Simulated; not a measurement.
Intended: ClCrO2 (SMILES [O]=[Cr+](=[O])[Cl]), charge +1, singlet, geometry from GFN2-xTB (such geometries of metal compounds can be far from the true shape) (the multiplicity is a formal guess), BLYP/3-21G.

Input for the program:
Input:
```yaml
crystal:
  periodic: [false, false, false]
  atoms:
    - {symbol: Cr, position_ang: [0.30551309, -0.01734383, 0.39439997]}
    - {symbol: O, position_ang: [1.49897309, -0.68849015, -0.32476441]}
    - {symbol: O, position_ang: [-0.54284806, -0.99267836, 1.24350979]}
    - {symbol: Cl, position_ang: [-0.88125379, 0.81562353, -0.98915073]}
basis:
  gaussian:
    orbitals: 3-21G.json
hamiltonian:
  xc: blyyp
total_charge: 1
```
The basis file holds 3-21G in the JSON format of the Basis Set Exchange.

What the program printed (banner, timings and long lists left out):

```
Error: YAML parse error: error: line 12 column 7: hamiltonian.xc: unknown variant `blyyp`, expected one of `lda`, `lda-pw`, `pw92`, `pbe`, `pbesol`, `rpbe`, `revpbe`, `blyp`, `pbe0`, `revpbe0`, `b3lyp`, `b3lyp5`, `hse06`, `wpbeh`, `hiss`, `lc_wpbe`, `cam_b3lyp`, `hf`, `r2scan`, `r2scanh`, `r2scan0`, `r2scan50`
  --> <input>:12:7
   |
10 |     orbitals: 3-21G.json
11 | hamiltonian:
12 |   xc: blyyp
   |       ^ hamiltonian.xc: unknown variant `blyyp`, expected one of `lda`, `lda-pw`, `pw92`, `pbe`, `pbesol`, `rpbe`, `revpbe`, `blyp`, `pbe0`, `revpbe0`, `b3lyp`, `b3lyp5`, `hse06`, `wpbeh`, `hiss`, `lc_wpbe`, `cam_b3lyp`, `hf`, `r2scan`, `r2scanh`, `r2scan0`, `r2scan50`
13 | total_charge: 1
   |
```

Q: Find the mistake and give the fix.

A: The functional is misspelt as blyyp. The program stops before any SCF cycle: `Error: YAML parse error: error: line 12 column 7: hamiltonian.xc: unknown variant 'blyyp', expected one of 'lda', 'lda-pw', 'pw92', 'pbe', 'pbesol', 'rpbe', 'revpbe', 'blyp', 'pbe0', 'revpbe0', 'b3lyp', 'b3lyp5', 'hse06', 'wpbeh', 'hiss', 'lc_wpbe', 'cam_b3lyp`. Mend: type blyp.
Input:
```diff
 hamiltonian:
-  xc: blyyp
+  xc: blyp
 total_charge: 1
```
The mended run converges to -1646.84533 Eh.
